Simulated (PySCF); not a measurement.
Choosing a molecule for a target property.

All species are isolated and taken at one optimised geometry, non-relativistic unless stated; the electronic structure was computed with PySCF and density fitting.

Dipoles, sizes and rotational constants follow the conformer. The torsions of the flexible species, by atom-mapped SMILES:
- `[CH3:1][CH2:2][P@:3]([CH3:4])(=[O:5])[OH:6]`: C1–C2–P3–C4 -55°, H–O6–P3–C2 120°
- `[CH3:1][O:2][CH2:3][n+:4]1[cH:5][n:6][o:7][c:8]1[F:9]`: C1–O2–C3–N4 180°, O2–C3–N4–C5 0°
- `[CH2:1]=[N:2]/[C:3]([F:4])=[CH:5]\[O:6][CH:7]=[O:8]`: C1–N2–C3–F4 0°, C3–C5–O6–C7 180°, C5–O6–C7–O8 0°
- `[CH3:1][O:2][CH2:3][n+:4]1[n:5][cH:6][o:7][c:8]1[F:9]`: C1–O2–C3–N4 -88°, O2–C3–N4–N5 159°

(1) Wanted: HOMO energy above -12 eV (wB97X-D/def2-SVPD) and lowest singlet excitation below 6 eV (TDDFT wB97X-D/def2-SVPD), at GFN2-xTB geometries. Which candidate meets both?
A. `COC[n+]1ncoc1F`
B. `[P@@](C)(=O)(O)CC`
C. `COC[n+]1cnoc1F`
D. `C=N/C(F)=C\OC=O`

Results:

(1) D. Computed values:
| species | HOMO energy | lowest singlet excitation |
| --- | --- | --- |
| COC[n+]1ncoc1F | -15.04 eV | 6.08 eV |
| COC[n+]1cnoc1F | -14.74 eV | 5.97 eV |
| [P@@](C)(=O)(O)CC | -9.67 eV | 7.68 eV |
| C=N/C(F)=C\OC=O | -9.00 eV | 4.59 eV |

Cost: 4 timed runs behind this (TDDFT wB97X-D/def2-SVPD; inputs of 12 to 15 atoms) took 34 to 70 s of wall time each, on one thread of Arm Neoverse V2 or Intel Xeon Platinum 8259CL (where recorded). Some hosts were shared, so the times are rough.
